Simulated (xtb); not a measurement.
C2H5BBrCl, SMILES CCB(Cl)Br. All values are semi-empirical tight-binding results from xtb (GFN2-xTB unless named), good for trends rather than for accurate numbers. Geometry optimised at GFN2-xTB. One conformer was computed; it need not be the lowest.

Optimised geometry:

Bond lengths (Å): B1–Cl2 1.712, B1–Br3 1.889, B1–C4 1.584, C4–C5 1.531, C4–H6 1.097, C4–H7 1.097, C5–H8 1.087, C5–H9 1.087, C5–H10 1.087. Angles (°): Cl2–B1–Br3 118.9, Cl2–B1–C4 122.6, Br3–B1–C4 118.6, B1–C4–C5 116.1, B1–C4–H6 109.1, B1–C4–H7 109.1, C5–C4–H6 108.8, C5–C4–H7 108.7, H6–C4–H7 104.4, C4–C5–H8 110.6, C4–C5–H9 110.6, C4–C5–H10 110.5, H8–C5–H9 108.1, H8–C5–H10 108.4, H9–C5–H10 108.4.
Charge 0, spin multiplicity 1.

Estimate the properties. (An estimate is asked for; the answer gives what the named calculation found.)


```
Property                                       Result
--------------------------------------  -------------
point group as xtb finds it                        Cs
orbital gap                                   4.12 eV
zero-point energy                       43.9 kcal/mol
G − E(el) at 298.15 K (modified RRHO)   23.5 kcal/mol
static polarisability (D4 model)           70.5 bohr³
solvation energy, GFN2-xTB/ALPB(water)  -1.4 kcal/mol
solvation energy, GFN2-xTB/ALPB(dmf)    -6.5 kcal/mol
```

Computed atomic charges and the Wiberg bond orders between heavy atoms:
charges (e) B1 0.39, Cl2 -0.21, Br3 -0.18, C4 -0.14, C5 -0.11, H6 0.06, H7 0.06, H8 0.04, H9 0.04, H10 0.04. Bond orders B1–Cl2 1.15, B1–Br3 1.10, B1–C4 1.05, C4–C5 1.02.
